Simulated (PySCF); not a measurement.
Geometry (Å), atoms numbered from 1 in this order:
```xyz
17

Ru    0.013    0.123   -0.605
C     0.747   -1.139    1.089
C    -0.680   -1.169    1.097
C    -1.157    0.154    1.304
C    -0.012    1.011    1.473
C     1.151    0.216    1.346
H     1.408   -1.998    0.980
H    -1.300   -2.054    0.949
H    -2.201    0.456    1.380
H    -0.038    2.081    1.681
H     2.179    0.571    1.428
C     1.584    0.320   -1.670
O     2.535    0.434   -2.274
C    -0.827    1.608   -1.459
O    -1.339    2.498   -1.938
C    -0.733   -1.060   -1.871
S    -1.358   -2.053   -2.849
```

Total charge +1.

Geometry: PBE0-D3(BJ)/def2-SVP; GIAO shifts from PySCF 2.14.0 with density-fitted response routines, gas phase, scalar relativity only through the core potential, averaged over equivalent atoms.

At wB97X-D/pcSseg-1 (def2-TZVP on Ru) (259 basis functions, 4.5 min wall time on 1 thread of an Intel Xeon, shared host):
| atoms | δ (ppm) |
| --- | --- |
| C16 | 334.1 |
| C12/C14 | 215.8 |
| C2/C3/C4/C5/C6 | 96.3 |
| H7/H8/H9/H10/H11 | 5.60 |
| O13/O15 | 443.2 |
| S17 | 426.8 |

Shifts are taken against calculated references (same method and geometry level): $^{13}$C (σref 184.54) and $^{1}$H (σref 31.38) vs TMS; $^{17}$O (σref 333.19) against H2O; $^{33}$S (σref 493.71) vs CS2.

**Question.** What do these become at PBE0/pcSseg-1 (def2-TZVP on Ru)?

**Answer.** 
```json
{"atoms": "C16", "δ at PBE0/pcSseg-1 (def2-TZVP on Ru)": "321.2", "change": "-12.9"}
{"atoms": "C12/C14", "δ at PBE0/pcSseg-1 (def2-TZVP on Ru)": "213.3", "change": "-2.5"}
{"atoms": "C2/C3/C4/C5/C6", "δ at PBE0/pcSseg-1 (def2-TZVP on Ru)": "96.6", "change": "+0.3"}
{"atoms": "H7/H8/H9/H10/H11", "δ at PBE0/pcSseg-1 (def2-TZVP on Ru)": "5.66", "change": "+0.06"}
{"atoms": "O13/O15", "δ at PBE0/pcSseg-1 (def2-TZVP on Ru)": "441.7", "change": "-1.5"}
{"atoms": "S17", "δ at PBE0/pcSseg-1 (def2-TZVP on Ru)": "405.5", "change": "-21.3"}
```

Chemical shifts δ = σref − σ; $^{13}$C (σ = 184.41 ppm), $^{1}$H (σ = 31.27 ppm) vs TMS; $^{17}$O (σ = 334.56 ppm) against H2O; $^{33}$S (σ = 495.66 ppm) vs CS2, all at this level.

The largest change is at S17 (sulfur bonded to C). Cost: 259 basis functions, 4.5 min wall time (4.1 min CPU) on 1 thread of an Intel Xeon, shared host. The order of the carbon signals is the same at both levels.

Ru is described by an effective core potential, so it has no shielding of its own here; spin–orbit effects on the atoms bonded to it, which can be large, are absent, and the values of these neighbours are rough. The averaged C atoms aren't alike in the static structure (σ from 76 to 98 ppm); the average presumes fast exchange among these sites. Unscaled 17O shifts of doubly bonded oxygen tend to come out too high, by tens of ppm or more. Experimental scales use liquid or dissolved standards, which lie at an offset from isolated H2O (liquid H2O: subtract about 36 ppm).
